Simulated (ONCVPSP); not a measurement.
# Scattering properties, ONCV potential for Np

```json
{
 "Element": "Np (Z = 93)",
 "Generator": "ONCVPSP 4.0.1",
 "Type": "optimised norm-conserving Vanderbilt (ONCV)",
 "Functional": "PBE",
 "Relativity": "fully relativistic",
 "Frozen core": "[Xe] 4f14 5d10",
 "Valence charge": "15",
 "Reference configuration": "5f4 6s2 6p6 6d1.5 7s1.5",
 "Partial waves": "6s+7s: rc 2.65 bohr, ncon 4, nbas 7, qcut 5.6 1/bohr, 2 projectors; 6p: rc 2.00 bohr, ncon 3, nbas 6, qcut 3.9 1/bohr, 2 projectors, debl 2.4 Ha; 6d: rc 4.00 bohr, ncon 4, nbas 8, qcut 3.8 1/bohr, 2 projectors, debl 0.4 Ha; 5f: rc 1.90 bohr, ncon 4, nbas 9, qcut 7.3 1/bohr, 2 projectors, debl 1.9 Ha",
 "Local potential": "polynomial inside 1.70 bohr (lpopt 5, dvloc0 2 Ha)",
 "Core correction": "Teter function, fcfact 2, rcfact 1.45"
}
```

Open shells are filled in proportion to 2j + 1.

The phase is arctan(r·R′/R) of the radial function R(r), unwrapped; energies in Ha, scanned from -3 to 5 Ha. A pole is an energy at which the radial function vanishes at the test radius. The pseudo phase is shifted by a multiple of π to meet the all-electron one at the reference energy, and phase errors are pseudo minus all-electron; the curves can meet again beyond the range given. Levels narrower than the energy grid can be missing from the lists of poles.

```json
{"channel": "s", "radius (bohr)": "2.69", "reference energy (Ha)": "-0.15", "poles, all-electron": "-1.74, 1.98", "poles, pseudo": "-1.74, 1.90, 2.99", "unbroken range about the reference energy with phases within 0.05 rad": "below 2.4", "phase error 1 Ha above the reference energy (rad)": "-0.002"}
{"channel": "p3/2", "radius (bohr)": "2.03", "reference energy (Ha)": "-0.78", "poles, all-electron": "0.57", "poles, pseudo": "0.57", "unbroken range about the reference energy with phases within 0.05 rad": "below 3.2", "phase error 1 Ha above the reference energy (rad)": "-0.000"}
{"channel": "p1/2", "radius (bohr)": "2.03", "reference energy (Ha)": "-1.13", "poles, all-electron": "-0.26", "poles, pseudo": "-0.26", "unbroken range about the reference energy with phases within 0.05 rad": "the whole range", "phase error 1 Ha above the reference energy (rad)": "-0.000"}
{"channel": "d5/2", "radius (bohr)": "4.07", "reference energy (Ha)": "-0.07", "poles, all-electron": "0.08, 1.48, 3.75", "poles, pseudo": "0.08, 1.51, 4.50", "unbroken range about the reference energy with phases within 0.05 rad": "below 2.1", "phase error 1 Ha above the reference energy (rad)": "+0.002"}
{"channel": "d3/2", "radius (bohr)": "4.07", "reference energy (Ha)": "-0.09", "poles, all-electron": "0.04, 1.42, 3.66", "poles, pseudo": "0.04, 1.42, 2.68, 4.74", "unbroken range about the reference energy with phases within 0.05 rad": "below 2.0", "phase error 1 Ha above the reference energy (rad)": "+0.001"}
{"channel": "f7/2", "radius (bohr)": "1.93", "reference energy (Ha)": "-0.12", "poles, all-electron": "0.35", "poles, pseudo": "0.35", "unbroken range about the reference energy with phases within 0.05 rad": "the whole range", "phase error 1 Ha above the reference energy (rad)": "+0.000"}
{"channel": "f5/2", "radius (bohr)": "1.93", "reference energy (Ha)": "-0.16", "poles, all-electron": "0.29", "poles, pseudo": "0.29", "unbroken range about the reference energy with phases within 0.05 rad": "the whole range", "phase error 1 Ha above the reference energy (rad)": "+0.000"}
```

Note: ghosts flagged at negative energy: d5/2 at -98.1 eV; GHOST(+) flagged for s at 78.5 eV. A true bound ghost makes a file unfit for plane-wave use.

Phases in the d3/2 channel:

```json
{"E (Ha)": "-2.98", "all-electron": "1.458", "pseudo": "1.458"}
{"E (Ha)": "-2.76", "all-electron": "1.453", "pseudo": "1.453"}
{"E (Ha)": "-2.54", "all-electron": "1.447", "pseudo": "1.447"}
{"E (Ha)": "-2.32", "all-electron": "1.440", "pseudo": "1.440"}
{"E (Ha)": "-2.10", "all-electron": "1.433", "pseudo": "1.433"}
{"E (Ha)": "-1.88", "all-electron": "1.423", "pseudo": "1.423"}
{"E (Ha)": "-1.66", "all-electron": "1.412", "pseudo": "1.412"}
{"E (Ha)": "-1.44", "all-electron": "1.397", "pseudo": "1.397"}
{"E (Ha)": "-1.22", "all-electron": "1.379", "pseudo": "1.379"}
{"E (Ha)": "-1.00", "all-electron": "1.352", "pseudo": "1.352"}
{"E (Ha)": "-0.78", "all-electron": "1.311", "pseudo": "1.311"}
{"E (Ha)": "-0.56", "all-electron": "1.234", "pseudo": "1.234"}
{"E (Ha)": "-0.34", "all-electron": "1.010", "pseudo": "1.010"}
{"E (Ha)": "-0.12", "all-electron": "-0.903", "pseudo": "-0.903"}
{"E (Ha)": "0.10", "all-electron": "-1.658", "pseudo": "-1.658"}
{"E (Ha)": "0.32", "all-electron": "-1.986", "pseudo": "-1.986"}
{"E (Ha)": "0.54", "all-electron": "-3.292", "pseudo": "-3.291"}
{"E (Ha)": "0.76", "all-electron": "-4.354", "pseudo": "-4.353"}
{"E (Ha)": "0.98", "all-electron": "-4.562", "pseudo": "-4.562"}
{"E (Ha)": "1.20", "all-electron": "-4.653", "pseudo": "-4.652"}
{"E (Ha)": "1.42", "all-electron": "-4.713", "pseudo": "-4.713"}
{"E (Ha)": "1.64", "all-electron": "-4.766", "pseudo": "-4.769"}
{"E (Ha)": "1.86", "all-electron": "-4.835", "pseudo": "-4.850"}
{"E (Ha)": "2.08", "all-electron": "-4.969", "pseudo": "-5.114"}
{"E (Ha)": "2.30", "all-electron": "-5.629", "pseudo": "-7.437"}
{"E (Ha)": "2.52", "all-electron": "-7.399", "pseudo": "-7.773"}
{"E (Ha)": "2.74", "all-electron": "-7.664", "pseudo": "-7.880"}
{"E (Ha)": "2.96", "all-electron": "-7.749", "pseudo": "-8.006"}
{"E (Ha)": "3.18", "all-electron": "-7.794", "pseudo": "-8.623"}
{"E (Ha)": "3.40", "all-electron": "-7.825", "pseudo": "-10.625"}
{"E (Ha)": "3.62", "all-electron": "-7.850", "pseudo": "-10.832"}
{"E (Ha)": "3.84", "all-electron": "-7.873", "pseudo": "-10.898"}
{"E (Ha)": "4.06", "all-electron": "-7.899", "pseudo": "-10.934"}
{"E (Ha)": "4.28", "all-electron": "-7.932", "pseudo": "-10.958"}
{"E (Ha)": "4.50", "all-electron": "-7.984", "pseudo": "-10.977"}
{"E (Ha)": "4.72", "all-electron": "-8.102", "pseudo": "-10.994"}
{"E (Ha)": "4.94", "all-electron": "-8.738", "pseudo": "-11.010"}
```

The phases are scanned on a grid, which can step over a narrow ghost, so a range of agreement may be shorter than given.

Time and hardware: the ONCVPSP run behind this took 9.6 s on one thread (processor not recorded).
